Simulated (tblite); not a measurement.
Species: C₅H₁₅NOSi₂.
SMILES with atom numbers: `[CH3:1][O:2][Si@H:3]([NH:4][SiH3:5])[CH:6]1[CH2:7][CH2:8][CH2:9]1` (hydrogens: H10, H11, H12 on C1; H13 on Si3; H14 on N4; H15, H16, H17 on Si5; H18 on C6; H19, H20 on C7; H21, H22 on C8; H23, H24 on C9)

Structure used (GFN2-xTB), in Å, numbered top down from 1:
```xyz
24
C5H15NOSi2 angstrom
C     -0.9880    2.9457    0.3498
O     -0.9633    2.0377   -0.7120
Si    -0.7579    0.4234   -0.6590
N     -2.0470   -0.3236    0.2319
Si    -2.1915   -1.9333    0.8584
C      0.8560   -0.1307    0.1643
C      1.3655   -1.5069   -0.3037
C      2.4041   -0.8007   -1.1833
C      2.1212    0.5098   -0.4404
H      0.0021    3.0344    0.8037
H     -1.6997    2.6326    1.1169
H     -1.2898    3.9167   -0.0455
H     -0.8009    0.1891   -2.0995
H     -2.9269    0.1536    0.1128
H     -2.2474   -2.9287   -0.2193
H     -3.4398   -1.9351    1.6252
H     -1.0372   -2.1976    1.7158
H      0.7928   -0.0370    1.2513
H      1.8204   -2.0878    0.4978
H      0.6438   -2.1348   -0.8227
H      2.1016   -0.7568   -2.2274
H      3.4239   -1.1786   -1.1246
H      1.9663    1.3883   -1.0645
H      2.8801    0.7402    0.3072
```

Computed values, GFN2-xTB/tblite, gas phase, harmonic and unscaled. Against measured fundamentals such values can be off by several per cent, at times by over 20. Modes of hydrogen on silicon can be 10 to 20 % off. One conformer, not necessarily the lowest.

Harmonic wavenumbers (cm⁻¹): 38.4, 50.6, 61.1, 78.9, 88.8, 97.6, 111.9, 142.5, 175.4, 234.5, 252.4, 305.9, 357.0, 394.9, 569.4, 580.5, 634.4, 654.8, 699.6, 711.8, 736.4, 767.4, 785.6, 800.3, 822.0, 824.3, 854.1, 983.5, 1002.1, 1004.2, 1041.6, 1049.8, 1062.5, 1108.0, 1131.0, 1135.9, 1152.1, 1177.1, 1190.7, 1198.8, 1223.1, 1250.1, 1265.5, 1266.3, 1268.0, 1412.4, 1475.7, 1482.6, 1486.6, 1488.6, 1501.2, 2201.9, 2235.9, 2261.7, 2290.5, 2936.4, 2944.8, 2957.3, 2978.4, 2982.6, 2983.5, 2999.1, 3001.4, 3003.8, 3017.6, 3462.8.

A = 1189, B = 970.2, C = 591.2 MHz; mass 161.069 u (most abundant isotopes); point group C1, symmetry number 1.

Question: Zero-point energy?

Answer: ½Σν̃ = 41723 cm⁻¹ = 119.29 kcal/mol.

Question: What is S at 400 K and 1 bar for an ideal gas of classical rigid rotors and harmonic oscillators?

Answer: Translation 42.62, rotation 31.41, vibration 59.97: S = 134.0 cal/(mol K).

Question: And Cp and H(400 K) − H(0)?

Answer: Cp = 62.00 cal/(mol K), of which vibrations give 54.05 (their classical limit is 66 R = 131.2); H(400 K) − H(0) = 14.73 kcal/mol without the zero-point energy, 11.55 from vibrations.

Question: How do the functions run with temperature in this model?

Answer: 
| T (K) | S (cal/(mol K)) | Cp (cal/(mol K)) | H − H(0) (kcal/mol) | G − H(0) (kcal/mol) | ln q(vib) |
| --- | --- | --- | --- | --- | --- |
| 50 | 64.3 | 18.5 | 0.62 | -2.59 | 1.17 |
| 100 | 79.7 | 25.8 | 1.75 | -6.22 | 3.58 |
| 298.15 | 117.7 | 49.1 | 9.06 | -26.04 | 11.87 |
| 373.15 | 129.8 | 58.8 | 13.11 | -35.33 | 14.66 |
| 500 | 149.0 | 72.8 | 21.49 | -53.03 | 19.22 |
| 750 | 182.6 | 92.5 | 42.34 | -94.60 | 27.70 |
| 1000 | 211.1 | 105.2 | 67.16 | -143.90 | 35.49 |

q(vib) and H(0) count from the zero-point level.

Question: Which modes carry the vibrational entropy at 400 K?

Answer: 38.4 cm⁻¹: 5.92; 50.6 cm⁻¹: 5.38; 61.1 cm⁻¹: 5.00; 78.9 cm⁻¹: 4.50; 88.8 cm⁻¹: 4.26; 97.6 cm⁻¹: 4.08 cal/(mol K); the other 60 give 30.83 together.

Question: What must be added to the electronic energy to get the Gibbs energy at 400 K and 1 bar?

Answer: ZPE + [H(400 K) − H(0)] − T·S = 119.29 + 14.73 − 53.60 = 80.42 kcal/mol.

Question: Blend soft modes into free rotors: weight 1/[1 + (100 cm⁻¹/ν̃)⁴] for the oscillator and the rest for a rotor with moment μB/(μ + B), μ = h/(8π²ν), B = 10⁻⁴⁴ kg m². What vibrational entropy results?

Answer: 53.20 cal/(mol K) in place of 59.97, which changes −T·S at 400 K by +2.71 kcal/mol.

Hindered rotation and anharmonicity are outside this model. Other conformers, if any are populated, would add a mixing term that is left out. The structure is chiral; the term R ln 2 for an equal mix with its mirror image is left out.

The GFN2-xTB harmonic vibrations run behind this (24 atoms in its input) took 1.4 s of wall time on one thread of Arm Neoverse V1. The host was shared, so the time is rough.
